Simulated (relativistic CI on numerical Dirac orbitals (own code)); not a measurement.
## Radial parameters of Lr102+

Method of calculation: Dirac equation for one electron, model QED (radiative potential, 1s self-energy scaled to tabulated hydrogen-like ionisation energies) (own radial code, finite nucleus).

Slater integrals F^k, G^k are unscaled and averaged over j, outside the closed core (none); ζ comes from projecting the Hamiltonian with its Breit term on Σ l·s of the shell.

- 2p: ζ(2p) = 4.3199e+07 cm⁻¹; <r>(2p) = 0.04206, <r^2>(2p) = 0.002207 (bohr units).
- 3p: ζ(3p) = 1.2884e+07 cm⁻¹; <r>(3p) = 0.1082, <r^2>(3p) = 0.01376 (bohr units).
- 3d: ζ(3d) = 1.801e+06 cm⁻¹; <r>(3d) = 0.09714, <r^2>(3d) = 0.01087 (bohr units).

Averages of the first 10 configurations, taken without configuration mixing, which lowers the lowest level and can move excited configurations by several eV; other configurations of the list can lie among them:

```csv
Configuration,Parity,States,Average energy above the lowest level (eV)
1s,even,2,0
2s,even,2,127627
2p,odd,6,132811
3s,even,2,153730
3p,odd,6,155278
3d,even,10,156407
4s,even,2,162505
4p,odd,6,163147
4d,even,10,163619
4f,odd,14,163777
```

Timing: a run of the calculation behind this took 1.5 s of wall time on one thread (processor not recorded).
